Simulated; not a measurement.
Spin polarisation of the 7p1 shell in neutral lawrencium. Start: [Rn] 5f14 7s2 7p(up 0.5, down 0.5); electrons of 7p are moved from spin down to spin up, other shells keep equal spins. Method: non-relativistic Kohn-Sham, BLYP, spin-polarised, spherical densities, point nucleus; computed with a radial shooting solver on a logarithmic mesh with Libxc functionals.

| moment (Bohr magnetons) | E - E(0) (eV) | e(7p up) (eV) | e(7p down) (eV) | 7s down minus up (eV) | 5f down minus up (eV) |
|---|---|---|---|---|---|
| 0 | 0.000 | -2.082 | -2.082 | 0.000 | 0.000 |
| 0.25 | -0.005 | -2.120 | -2.042 | 0.076 | 0.004 |
| 0.5 | -0.019 | -2.153 | -1.997 | 0.152 | 0.007 |
| 0.75 | -0.044 | -2.183 | -1.948 | 0.228 | 0.010 |
| 1 | -0.078 | -2.210 | -1.892 | 0.305 | 0.014 |

At moment 1 the spin-polarisation energy is -0.078 eV and the 7p exchange splitting 0.318 eV, that is 0.318 eV per Bohr magneton; E = -I m^2/4 would give I = 0.314 eV.

Time and hardware: 5 timed runs behind this took 0.3 to 0.31 s of wall time each (median 0.3 s), on one thread (processor not recorded).
